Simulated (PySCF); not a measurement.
Here is a job for PySCF.
```python
from pyscf import gto, scf, dft

mol = gto.M(
    atom='''
C    -2.792680   -0.693663    0.054661
C    -1.545599   -1.155601    0.140065
Si   -0.018499   -0.110207    0.014905
O     1.476382   -0.573484    0.106171
C     2.341819   -1.682954    0.282629
O    -0.295175    1.409012   -0.206714
C     0.301709    2.684898   -0.382642
H    -3.018027    0.348966   -0.097010
H    -3.637019   -1.359571    0.137061
H    -1.387579   -2.218434    0.294294
H     2.177105   -2.136616    1.258993
H     3.361968   -1.305627    0.220860
H     2.175388   -2.420384   -0.501308
H     1.383756    2.635588   -0.285174
H     0.033358    3.047479   -1.374514
H    -0.111104    3.351189    0.374191
''',
    basis='sto-3g',
    charge=1,
    spin=0,
    verbose=5,
)

mf = dft.RKS(mol)
mf.xc = 'pbe'
mf.kernel()
```

Q: Predict the total energy from PBE/STO-3G in PySCF.

A: -589.712488 Ha

Q: What is the computed number of basis functions (PBE/STO-3G)?

A: 48

Q: Give the HOMO-LUMO gap at the level PBE/STO-3G.

A: 4.62 eV

Q: Estimate the HOMO energy that PBE/STO-3G returns for this input.

A: -9.47 eV

Q: Predict the Mulliken (on the basis functions themselves) charges in atom order from PBE/STO-3G.

A: C1 -0.12, C2 -0.24, Si3 1.05, O4 -0.30, C5 -0.14, O6 -0.30, C7 -0.14, H8 0.12, H9 0.14, H10 0.13, H11 0.13, H12 0.14, H13 0.13, H14 0.12, H15 0.14, H16 0.14

Q: Give the nuclear repulsion energy at the level PBE/STO-3G.

A: 371.6599 Eh
